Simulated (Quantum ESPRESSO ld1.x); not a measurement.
Species: Po72+. Configuration: [Ne] 3s2. Method: non-relativistic Kohn-Sham, LDA (Slater exchange, VWN5 correlation), spin-polarised, spherical densities, point nucleus; relativity is left out, which matters for an element this heavy; computed with ld1.x of Quantum ESPRESSO 7.5.

Unscreened Slater integrals over Kohn-Sham orbitals (hartree). They are taken over the spin-up orbitals.

F0(3s,3s): 5.1754
F0(3s,2p): 6.7702
G1(3s,2p): 0.72316
F0(3s,2s): 6.5824
G0(3s,2s): 0.57179
F0(3s,1s): 7.7379
G0(3s,1s): 0.42112
F0(2p,2p): 14.459
F2(2p,2p): 6.9541
F0(2p,2s): 12.998
G1(2p,2s): 7.1819
F0(2p,1s): 19.454
G1(2p,1s): 3.8673
F0(2s,2s): 12.103
F0(2s,1s): 16.915
G0(2s,1s): 1.7046
F0(1s,1s): 52.084

The calculation behind this needed 0.59 s of wall time on one thread (processor not recorded).
